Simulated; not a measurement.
PBE against PBE0 for C2H9FSi2 (SMILES C[Si@H]([SiH3])CF), multiplicity 1. Each level is taken at its own relaxed geometries (where no basis is named, def2-TZVP; DFT functionals carry a dispersion term only where D3 is named).

The structure compared is the lowest at PBE0 among those that both levels reach and that pass the checks made (modes over 15 cm⁻¹, clear bonding, no singlet with degenerate open orbitals and, where defined, T1 under 0.022 for singlets or 0.03 for open shells and <S²> within 0.1 of the pure value). Its geometry at PBE0:

```xyz
14

C     -0.8753     1.6059    -0.4106
Si    -0.0684     0.1923     0.5169
Si     2.0493    -0.3408    -0.3467
C     -1.1644    -1.3583     0.4164
F     -2.4424    -1.0769     0.8978
H     -0.9602     1.3822    -1.4766
H     -0.2989     2.5270    -0.3011
H     -1.8795     1.7817    -0.0177
H      0.0846     0.5486     1.9566
H      1.9516    -0.7376    -1.7797
H      2.6673    -1.4683     0.4043
H      2.9558     0.8365    -0.2539
H     -1.2666    -1.7109    -0.6161
H     -0.7531    -2.1812     1.0103
```
Charge 0, spin multiplicity 1.

```json
[
 {"quantity": "C[Si@H]([SiH3])CF (C1) above C[Si@H]([SiH3])CF (C1) [another conformation, F–C–Si–Si torsions 53° against 179°] (kcal/mol)", "PBE": "0.6", "PBE0": "0.5", "PBE − PBE0": "+0.1"},
 {"quantity": "mean C–H bond (Å)", "PBE": "1.101", "PBE0": "1.094", "PBE − PBE0": "+0.007"},
 {"quantity": "mean C–Si bond (Å)", "PBE": "1.899", "PBE0": "1.887", "PBE − PBE0": "+0.012"},
 {"quantity": "mean F–C bond (Å)", "PBE": "1.415", "PBE0": "1.394", "PBE − PBE0": "+0.021"},
 {"quantity": "mean Si–H bond (Å)", "PBE": "1.499", "PBE0": "1.490", "PBE − PBE0": "+0.009"},
 {"quantity": "mean Si–Si bond (Å)", "PBE": "2.357", "PBE0": "2.348", "PBE − PBE0": "+0.009"},
 {"quantity": "highest mode (cm⁻¹)", "PBE": "3061", "PBE0": "3142", "PBE − PBE0": "-80"},
 {"quantity": "harmonic zero-point energy (kcal/mol)", "PBE": "60.93", "PBE0": "62.90", "PBE − PBE0": "-1.97"}
]
```

Energy differences are electronic, without zero-point terms. The ab initio and DFT runs are restricted. Only some starts were tried; other isomers or loose complexes may lie lower. Modes are matched by rank, not by symmetry. 

PBE0 is itself an approximate functional, so these are differences between two approximations. Differences are taken before rounding.
Bonds are judged by distance (1.2 times the sum of covalent radii, 1.32 for bridging hydrogen, 1.5 where pieces are held stiffly; atoms across a flat four-ring of two O, N, S or halogen bridges, and doubly bridged s-block atoms, are not joined).
